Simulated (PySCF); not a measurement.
Cost against size for one kind of job: PBE0-D3(BJ)/def2-SVP geometry optimisation, gas phase, def2 core potentials past Kr in PySCF 2.14.0; work: geometry optimisation from a GFN2-xTB start shaken at random. Hardware: one thread of an Arm Neoverse V2, on a shared host. The host was shared with other jobs, so the times are rough. Peak memory is the resident size of the whole Python process, interpreter and libraries included.

| species (SMILES) | atoms | electrons | basis functions | SCF cycles | gradient evaluations | wall time | peak memory |
| --- | --- | --- | --- | --- | --- | --- | --- |
| [SnH3][n]1nccn1 | 11 | 88 | 121 | 52 | 7 | ? | ? |
| [SnH3][n]1cnnc1 | 11 | 88 | 121 | 78 | 10 | 61 s | 0.52 GiB |
| [CH3][Cu]<-[S](C)C | 14 | 72 | 136 | 47 | 7 | 58 s | 0.57 GiB |
| [F][GeH2][GeH2][GeH3] | 11 | 112 | 145 | 130 | 21 | ? | ? |
| FC(F)[C@H]1C=CC[SiH2]1 | 16 | 70 | 156 | 72 | 11 | ? | ? |

Task: Estimate the withheld figures.

Result: `[SnH3][n]1nccn1`: 38 s, 0.51 GiB; `[F][GeH2][GeH2][GeH3]`: 4.8 min, 0.66 GiB; `FC(F)[C@H]1C=CC[SiH2]1`: 1.7 min, 0.63 GiB.

Task: Which species took longest, and how many times the shortest run?

Result: `[F][GeH2][GeH2][GeH3]`, at 4.8 min: about 7.6 times the shortest (38 s).
